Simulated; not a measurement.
A structure relaxed at PBE-D4/def2-SVP, charge 0, singlet:

```csv
atom,x (Å),y (Å),z (Å)
Ge1,0.283,-1.498,1.360
C2,0.208,0.483,1.157
C3,0.039,1.502,0.352
C4,-0.277,-0.239,-1.499
C5,-0.085,-1.135,-0.564
C6,-0.167,0.887,-0.806
```

(1) Give its formula and point group.

(2) Summarise the bond lengths by kind (pairs closer than 1.2 times the sum of covalent radii, bridged metal pairs left out).

Answers

(1) GeC₅. Point group C2v (tolerance 0.1 Å).

(2) 4 × C–C 1.31 to 1.33 Å; 2 × C–Ge 1.99 Å.

The restricted singlet is unstable towards broken spin symmetry in Hartree–Fock (as tested in another run); at PBE-D4/def2-SVP this wasn't settled. Another isomer (singlet) lies 0.63 eV lower at PBE0-D4/def2-TZVP; other spin states weren't run for this one.

Cost: the PBE-D4/def2-SVP relaxation behind this (6 atoms in its input) needed 14 s of wall time on 4 threads of Arm Neoverse V2. The host was shared with other jobs. The program was a development build.
